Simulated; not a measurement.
All-electron atom: Rn XXXIX in [Kr] 4d10 4f2 (the NIST ground configuration).

All-electron calculation, Dirac Kohn-Sham, relativistic LDA (MacDonald-Vosko exchange, VWN5 correlation), spin-unpolarised, spherical densities, finite nucleus; open shells fill j = l - 1/2 first; Fermi nuclear charge, rms radius 5.6915 fm. Program: a radial shooting solver on a logarithmic mesh with Libxc functionals.

Energy parts (hartree):
part                       energy
total                 -22716.8081
kinetic                26935.2089
electron-nucleus      -55050.4528
Hartree                 5693.5887
exchange-correlation    -295.1529

Orbitals (lengths in bohr, moments of r in powers of bohr; <r^-3> diverges for s and p1/2; r(90%) holds 90 % of the orbital's charge):
orbital  occ.  eigenvalue (hartree)  <r^-3>  r(90%)
1s1/2       2             -3644.073       -  0.0278
2s1/2       2             -710.1950       -  0.0989
2p1/2       2             -686.1464       -  0.0861
2p3/2       4             -586.5760   27420  0.0985
3s1/2       2             -216.7088       -   0.239
3p1/2       2             -205.7703       -   0.231
3p3/2       4             -182.9707    6701   0.253
3d3/2       4             -165.1440    1183   0.228
3d5/2       6             -160.3393   946.2   0.234
4s1/2       2             -89.48343       -   0.482
4p1/2       2             -84.63319       -   0.483
4p3/2       4             -77.90383    2025   0.520
4d3/2       4             -70.09823   347.0   0.518
4d5/2       6             -68.72984   273.6   0.528
4f5/2       2             -59.09973   71.36   0.501
4f7/2       0             -58.70712   67.85   0.505

The highest occupied level is 4f5/2 at -1608.2 eV. Summed over all electrons, <r^2> = 3.380 bohr^2, which gives a Langevin (diamagnetic) susceptibility term of -2.68 x 10^-6 cm^3/mol. The density falls to 0.001 e/bohr^3 at r = 1.02 bohr. For comparison, the ionisation energy in NIST's Atomic Spectra Database is 1660 eV (theoretical). In exact Kohn-Sham theory the highest level is minus the ionisation energy, but local and semilocal functionals leave it too shallow, through self-interaction and a potential that decays too fast; potentials with the right tail come closer. The electron density at the nucleus is 3.695e+06 e/bohr^3.

Beside tabulated values, note that spin-unpolarised runs miss the spin-polarisation part of the exchange energy of open shells.

The calculation behind this needed 0.12 s (wall time) on one thread (processor not recorded).
